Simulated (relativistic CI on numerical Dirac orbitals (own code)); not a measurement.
Bk⁴⁺ (5f7) in a crystal field

Calculated by Dirac-Coulomb-Breit CI, KLI orbitals optimised for each configuration, model QED (radiative potential, 1s self-energy scaled to tabulated hydrogen-like ionisation energies), valence Slater integrals scaled by 0.8, one configuration in a parametric crystal field (own radial code).

Field parameters in Wybourne normalisation; cubic f-shell fields have B⁴₄ = √(5/14) B⁴₀ and B⁶₄ = −√(7/2) B⁶₀. The field is a parameter set, without covalency.

S and J are read from ⟨S²⟩ = S(S + 1) and ⟨J²⟩ = J(J + 1) of each level; they are not fictitious spins.

Oh, B40 = 4710, B60 = 510 cm⁻¹, the lowest 16 levels:

| E (cm⁻¹) | Degeneracy | Irrep | S | J |
| --- | --- | --- | --- | --- |
| 0.0 | 2 | Γ7 | 3.25 | 3.50 |
| 19.8 | 4 | Γ8 | 3.25 | 3.50 |
| 34.0 | 2 | Γ6 | 3.26 | 3.50 |
| 17387 | 2 | Γ7 | 2.00 | 3.52 |
| 18021 | 4 | Γ8 | 2.02 | 3.51 |
| 18681 | 2 | Γ6 | 2.06 | 3.52 |
| 21897 | 2 | Γ7 | 2.30 | 2.56 |
| 22439 | 4 | Γ8 | 2.31 | 2.66 |
| 23127 | 2 | Γ7 | 2.23 | 3.51 |
| 23269 | 4 | Γ8 | 2.21 | 3.55 |
| 23336 | 2 | Γ6 | 2.19 | 3.55 |
| 24334 | 4 | Γ8 | 2.13 | 4.39 |
| 24726 | 4 | Γ8 | 2.22 | 3.74 |
| 25051 | 4 | Γ8 | 2.26 | 3.07 |
| 25146 | 2 | Γ6 | 2.13 | 4.53 |
| 26282 | 2 | Γ6 | 2.13 | 7.94 |

Principal g values of the ground doublet: 5.75, 5.75, 5.75.

Oh, B40 = 2050, B60 = 530 cm⁻¹, the lowest 10 levels:

```tsv
E (cm⁻¹)	Degeneracy	Irrep	S	J
0.0	2	Γ7	3.25	3.50
7.5	4	Γ8	3.25	3.50
15.2	2	Γ6	3.26	3.50
17848	2	Γ7	2.01	3.51
18024	4	Γ8	2.01	3.51
18441	2	Γ6	2.04	3.51
22194	2	Γ7	2.31	2.54
22429	4	Γ8	2.31	2.57
23254	2	Γ7	2.22	3.50
23324	2	Γ6	2.20	3.52
```

Principal g values of the ground doublet: 5.75, 5.75, 5.75.

The next free-ion level lies 18104 cm⁻¹ above the lowest; the field splits the ground level into components whose J stays near 7/2 as long as their spread is small against that gap.

Levels of this model without a field, named by their leading LS term (the scale mimics covalency, so terms lie below those of the real free ion): ⁸S°7/2 0, ⁴D°7/2 18104, ⁶P°5/2 22395, ⁶I°7/2 23365, ⁶I°9/2 24729, ⁶P°3/2 25018, ⁶I°17/2 26511, ⁶I°11/2 27222 cm⁻¹.
